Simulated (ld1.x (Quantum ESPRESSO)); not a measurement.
**Pseudopotential generation for magnesium: PAW, BP86, non-relativistic.**

magnesium (Mg), PAW, made with ld1.x (Quantum ESPRESSO) 7.5 (BP86, non-relativistic). Core [Ne], reference 3s1.5 3p0.5. Waves: 3s (bound): rcut 1.30, rcutus 1.75 bohr; 3s channel at 3.35 Ry: rcut 1.30, rcutus 1.75 bohr; 3p (bound): rcut 2.15, rcutus 2.95 bohr; 3p channel at 3.5 Ry: rcut 2.15, rcutus 2.95 bohr. Local part: all-electron potential smoothed inside 1.35 bohr (lloc = -1). Core correction: Bessel-smoothed model core inside 1.25 bohr. Augmentation charge: PSQ, inside the norm-conserving radii.

Is a potential produced?

No. ld1.x (Quantum ESPRESSO) 7.5 stopped with "new_paw_hamiltonian: negative rho": the pseudo-density turned negative during the self-consistent test, most likely because a state had been found with a wrong node count and its wave set to zero before. Before that it printed "Warning: n=1, l=0 expected 0 nodes, found 1".

The calculation behind this lasted 0.25 s of wall time on one thread (processor not recorded).
